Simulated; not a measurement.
Exchange energies: the exact (Fock) value of the Kohn-Sham orbitals and density-functional approximations, in hartree. Species: Po+ [Hg] 6p3; Xe [Xe]; Sb [Kr] 4d10 5s2 5p3; Am [Rn] 5f7 7s2. Calculated with a radial shooting solver on a logarithmic mesh with Libxc functionals: non-relativistic Kohn-Sham, exchange-only LDA, spin-polarised, spherical densities, point nucleus. Every spin shell is full or empty, so the densities are truly spherical. Functionals are evaluated on that one density, not self-consistently.

| functional | Po+ | Xe | Sb | Am |
|---|---|---|---|---|
| exact | -372.797 | -178.876 | -163.596 | -454.566 |
| LDA | -358.86 | -170.45 | -155.73 | -438.63 |
| PBE | -371.45 | -178.10 | -162.90 | -453.11 |
| PBEsol | -366.15 | -174.91 | -159.92 | -447.00 |
| PW91 | -372.88 | -178.85 | -163.59 | -454.81 |
| AM05 | -359.56 | -170.99 | -156.26 | -439.38 |
| EV93 | -370.75 | -178.20 | -163.08 | -452.09 |
| revTPSS | -369.38 | -177.20 | -162.09 | -450.56 |
| SCAN | -372.92 | -179.14 | -163.87 | -454.65 |
| MS2 | -370.23 | -177.77 | -162.63 | -451.54 |
| Tao-Mo | -369.62 | -177.39 | -162.27 | -450.85 |

Time and hardware: 4 timed runs behind this took 0.22 to 0.36 s of wall time each, on one thread (processor not recorded).
